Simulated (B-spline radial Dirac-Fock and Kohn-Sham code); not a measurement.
## Md: N4-O23O23 lines in intermediate coupling

System: the Md atom, 1s2 2s2 2p6 3s2 3p6 3d10 4s2 4p6 4d10 4f14 5s2 5p6 5d10 5f13 6s2 6p6 7s2.

The computed values come from a B-spline atomic structure program: multi-electron Dirac-Fock with separately optimised hole states, Breit and Lamb-shift corrections added in first order. The two-hole levels come from diagonalising the Coulomb interaction among the jj configurations; intensities are independent-particle Coulomb rates. Kinetic energies are from the vacuum level. Correlation and solid-state effects are left out. Open outer shells are spectators and are not coupled to the holes.

```tsv
kinetic energy (eV)	J	leading jj holes (weight)	leading LS term (weight)
305.0	0	O2O2 (1.00)	³P0 (0.64)
408.8	2	O2O3 (1.00)	¹D2 (0.69)
412.0	1	O2O3 (1.00)	³P1 (1.00)
506.8	0	O3O3 (1.00)	¹S0 (0.64)
513.1	2	O3O3 (1.00)	³P2 (0.69)
```

The intensity is shared as follows: 408.8 eV 58.6 %, 305.0 eV 22.4 %, 513.1 eV 15.7 %, 412.0 eV 1.9 %, 506.8 eV 1.5 %.

The strongest line, by its leading LS label ¹D2, lies at 408.8 eV. The mean weight of the leading component is 1.00 in jj and 0.73 in LS coupling, so jj labels describe these levels better.
